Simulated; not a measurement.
Spin states of Ge2H4 ([GeH2]=[GeH2]). Each multiplicity (1, 3) was relaxed separately from this start (or a copy with other small noise):

```xyz
6

Ge    -1.0208     0.0398     0.2341
Ge     1.0917     0.0231     0.1799
H     -1.8804    -1.2518     0.5577
H     -1.8491     1.0684    -0.5665
H      1.8258     1.3647    -0.1448
H      1.8327    -1.2442    -0.2604
```

Charge 0. Energies are electronic, without zero-point terms. Only these multiplicities were tried. The multiplicity alone is fixed; the spatial state is the one that the search reached.

Question: Which multiplicity is lowest with PBE/def2-TZVP (unrestricted), and by how much?

Answer: Singlet < triplet. The singlet lies lowest; the triplet follows 23.4 kcal/mol above it.

| state | ΔE (kcal/mol) | <S²> | point group | bonding | Hessian |
|---|---|---|---|---|---|
| singlet | 0.0 | 0.00 | C2h | same bonds | minimum |
| triplet | 23.4 | 2.00 | C2 | same bonds | minimum |

- singlet: Bond lengths (Å): Ge1–Ge2 2.299, Ge1–H3 1.555, Ge1–H4 1.555, Ge2–H5 1.555, Ge2–H6 1.555; angles (°): Ge2–Ge1–H3 115.4, Ge2–Ge1–H4 115.6, H3–Ge1–H4 108.1, Ge1–Ge2–H5 115.7, Ge1–Ge2–H6 115.6, H5–Ge2–H6 108.1.
- triplet: Bond lengths (Å): Ge1–Ge2 2.442, Ge1–H3 1.557, Ge1–H4 1.564, Ge2–H5 1.557, Ge2–H6 1.564; angles (°): Ge2–Ge1–H3 111.6, Ge2–Ge1–H4 114.5, H3–Ge1–H4 108.1, Ge1–Ge2–H5 111.6, Ge1–Ge2–H6 114.5, H5–Ge2–H6 108.1.
